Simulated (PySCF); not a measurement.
One of the candidates below gave these computed data.

All candidates are C4HClN2O.

* XPS: Cl2p3/2 207.8, C1s 292.3, C1s 292.8, C1s 294.3, C1s 294.4, N1s 405.4, N1s 406.1, O1s 541.7, Cl1s 2830.5 eV [ΔSCF SCAN, pcX-2 on the ionised atom, pcseg-1 elsewhere, spin-free X2C, 2p3/2 from a spin–orbit splitting computed afterwards within the 2p shell]
* Rotational structure: rotational constants A, B, C: 5.857, 0.986, 0.844 GHz [GFN2-xTB]
* 13C NMR: chemical shifts (computed TMS as zero) by class: 151.9 (1 C), 141.3 (1 C), 133.5 (1 C), 114.1 (1 C) ppm [GIAO PBE0/pcSseg-1]
* UV, first state: lowest singlet excitation: 5.26 eV (236 nm, f = 0.416) [TDDFT wB97X-D/def2-SVPD]
* NMR, other nuclei: isotropic shieldings of nuclei other than C and H, by class: -69 (1 N), -60 (1 N), -17 (1 O), 741 (1 Cl) ppm [GIAO PBE0/pcSseg-1]
* 1H NMR: chemical shifts (computed TMS as zero) by class: 7.35 (1 H) ppm [GIAO PBE0/pcSseg-1]

The electronic properties come from PySCF, for the isolated species, density fitting. Levels stand in brackets. Isolated species at its GFN2-xTB geometry, gas phase. Each NMR value is the plain mean over a class of atoms that symmetry, rotation or inversion makes alike.

Question: Which candidate is it?
A. `C#Cc1noc(Cl)n1`
B. `N#Cc1nc(Cl)co1`
C. `N#Cc1ncc(Cl)o1`

Answer: C. It is `N#Cc1ncc(Cl)o1`. Numbering: `[N:1]#[C:2][c:3]1[n:4][cH:5][c:6]([Cl:7])[o:8]1`. Its formula, C4HClN2O, gives 5 degrees of unsaturation: 1 ring and 4 π bonds in the structure found (Kekulé form). 4 carbons fall into 4 classes; from least to most shielded: aromatic C–Cl carbon [C6] (151.9 ppm), substituted aromatic carbon [C3] (141.3 ppm), aromatic CH next to a ring nitrogen [C5] (133.5 ppm), nitrile carbon [C2] (114.1 ppm). The one hydrogen (7.35 ppm): aromatic hydrogen. The other shieldings belong to: -69 ppm, pyridine-type nitrogen [N4]; -60 ppm, nitrile nitrogen [N1]; -17 ppm, furan-type oxygen [O8]; 741 ppm, aryl chlorine [Cl7]. The core levels belong to: Cl2p3/2 207.8 eV, aryl chlorine [Cl7]; C1s 292.3 eV, aromatic CH next to a ring nitrogen [C5]; C1s 292.8 eV, nitrile carbon [C2]; C1s 294.3 eV, aromatic C–Cl carbon [C6]; C1s 294.4 eV, substituted aromatic carbon [C3]; N1s 405.4 eV, nitrile nitrogen [N1]; N1s 406.1 eV, pyridine-type nitrogen [N4]; O1s 541.7 eV, furan-type oxygen [O8]; Cl1s 2830.5 eV, aryl chlorine [Cl7]. S1 is mainly HOMO→LUMO (weight 0.96); the largest Löwdin shares of the orbital it empties are 0.21 on the aromatic C–Cl carbon, 0.18 on the aryl chlorine, 0.18 on the aromatic CH next to a ring nitrogen and 0.15 on the substituted aromatic carbon, of the orbital it fills 0.18 on the pyridine-type nitrogen, 0.18 on the substituted aromatic carbon, 0.16 on the nitrile nitrogen and 0.14 on the furan-type oxygen. The optimised geometry has point group Cs and is an asymmetric top.

The others, at the same levels:
- `N#Cc1nc(Cl)co1` fails: its computed 13C shifts are 146.4 (1 C), 145.0 (1 C), 141.1 (1 C), 114.0 (1 C) ppm, core binding energies are Cl2p3/2 207.4, C1s 292.9, C1s 293.0, C1s 293.7, C1s 294.6, N1s 405.6, N1s 406.1, O1s 541.7, Cl1s 2830.0 eV and rotational constant A is 6.137 GHz (against 5.857 GHz).
- `C#Cc1noc(Cl)n1` fails: its computed 13C shifts are 177.0 (1 C), 161.2 (1 C), 96.3 (1 C), 75.5 (1 C) ppm, 1H shifts are 3.08 (1 H) ppm and lowest singlet excitation is 5.67 eV (219 nm, f = 0.001) (against 5.26 eV).

Time and hardware: 8 timed runs behind this (inputs of 9 atoms) needed 27 s to 2.1 min of wall time each (median 48 s), on one thread (processor not recorded). For example: PBE0/pcSseg-1 NMR shielding (3 runs), 27 to 29 s each; TDDFT wB97X-D/def2-SVPD (3 runs), 48 to 51 s each. The times give a sense of scale, and aren't a controlled comparison.
